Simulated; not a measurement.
A set of 12 reactions (ligand exchange), with CCSD(T)/CBS values in kJ/mol:

| reaction | ΔE |
| --- | --- |
| `C[CH2][Al]([F])[Br]` + HBr → `[F][Al]([Br])[Br]` + `CC` | -159.0 |
| `[SiH3][GeH2][SH]` + `[OH][SnH]([F])[F]` → `[F][SnH]([F])[O][SiH3]` + `[SH][GeH3]` | -81.1 |
| `C[SiH](O)C=O` + HBr → `C[SiH](O)Br` + `C=O` | -119.6 |
| `C/C=C(\F)[SeH]` + H₂Se → `[SeH][SeH]` + `C/C=C\F` | -42.5 |
| `N[SiH2]F` + H₂S → `N[SiH2]S` + H–F | 90.5 |
| `O[SiH2][Al]([OH])[OH]` + CH₃NH₂ → `C[NH][Al]([OH])[OH]` + `O[SiH3]` | -87.5 |
| `O[SiH2][GeH3]` + `O[SiH](F)F` → `O[SiH2]O[SiH](F)F` + GeH₄ | -119.9 |
| `CO[SiH2]S[SiH2]OC` + `O[SiH](O)O` → `CO[SiH2]O[SiH](O)O` + `CO[SiH2]S` | -58.7 |
| `C#C[O][Zn][CH3]` + PH₃ → `[CH3][Zn][PH2]` + `C#CO` | 33.4 |
| `[CH3][Al]([F])[C]#N` + CH₃NH₂ → `C[NH][Al]([CH3])[F]` + `C#N` | -23.0 |
| `[OH][Ga]([Br])[O][SiH3]` + `[OH][InH2]` → `[SiH3][O][InH2]` + `[OH][Ga]([OH])[Br]` | -8.3 |
| `O[P]([AlH2])[SiH3]` + `CCNC` → `CC[N](C)[AlH2]` + `OP[SiH3]` | -48.5 |

Calculated with an electronic-structure code (gas phase, PBE0-D4/def2-TZVP geometries, no zero-point term in ΔE). CCSD(T)/CBS is the MP2 limit (def2-TZVPP, def2-QZVPP) plus CCSD(T) − MP2 in def2-TZVPP, frozen cores. This one scheme is used for every species. Double bonds are as drawn, so ΔE can hold a change between cis and trans. Functionals use def2-TZVPP. B3LYP here is the variant with VWN-RPA as its local correlation; programs differ in this. def2 core potentials past Kr. For Br, Ga, Ge, In, Se, Sn outer-core shells are correlated without core-valence functions, which leaves a few kJ/mol of doubt a bond. Scalar relativity is left out up to krypton. One conformer a species, not always the lowest.

(1) Give the mean, mean absolute and largest difference (level minus CCSD(T)/CBS, kJ/mol) for: PBE-D4, r2SCAN-D4, PBE0-D4, B3LYP-D4, ωB97X-V, PBE, r2SCAN, PBE0, MP2/def2-TZVPP, CCSD(T)/def2-TZVPP, HF/def2-QZVPP, MP2/def2-QZVPP, SCS-MP2/def2-QZVPP, CCSD/CBS(def2). (Best estimate.)

The largest T1 diagnostic in the set is 0.017, for `[OH][InH2]` (customary mark 0.02).

CCSD(T)/CBS is a level of theory with its own doubt, and the functionals carry their triple-zeta basis error, so these figures describe this set and don't rank the functionals.

Results:

(1) The program gave:
```
             level  mean  mean absolute  largest
            PBE-D4   8.2           11.8     26.0
         r2SCAN-D4   2.2            2.3      7.4
           PBE0-D4   4.7            8.3     17.1
          B3LYP-D4   1.3            3.0     -6.5
           ωB97X-V   2.1            2.1      5.2
               PBE   8.1           11.4     25.3
            r2SCAN   2.1            2.5      7.3
              PBE0   4.6            7.9     16.5
    MP2/def2-TZVPP  -1.3            3.9    -10.0
CCSD(T)/def2-TZVPP   1.3            2.7      5.4
     HF/def2-QZVPP  -7.6           16.7    -30.9
    MP2/def2-QZVPP  -2.2            4.0     -9.8
SCS-MP2/def2-QZVPP  -2.8            5.4    -10.7
    CCSD/CBS(def2)  -1.2            2.1     -4.2
```

Wall times of runs on species here (2 to 17 atoms): PBE-D4/def2-TZVPP single point (46 runs), 0.2 to 13 s each on 2 to 4 threads, plus one NVIDIA H100 GPU for 2 of the runs; B3LYP-D4/def2-TZVPP single point (46 runs), 0.25 to 12 s each on 2 to 4 threads, plus one NVIDIA H100 GPU for 2 of the runs; wB97X-V/def2-TZVPP single point (46 runs), 0.4 to 20 s each on 2 to 4 threads, plus one NVIDIA H100 GPU for 2 of the runs; CCSD(T)/def2-QZVPP single point (12 runs), 0.75 s to 4.8 min each on 2 to 4 threads, plus one NVIDIA H100 GPU for 2 of the runs; PBE0-D4/def2-TZVP relaxation (46 runs), 0.6 s to 2.8 min each on 2 to 4 threads, plus one NVIDIA H100 GPU for 5 of the runs; PBE0-D4/def2-TZVP vibrational analysis (39 runs), 1.2 s to 5.1 min each on 2 to 4 threads, plus one NVIDIA H100 GPU for 3 of the runs. They ran on various AMD EPYC, Arm Neoverse and Intel Xeon processors (where recorded). Some hosts and some GPUs were shared, so the times are rough. The program was a development build.
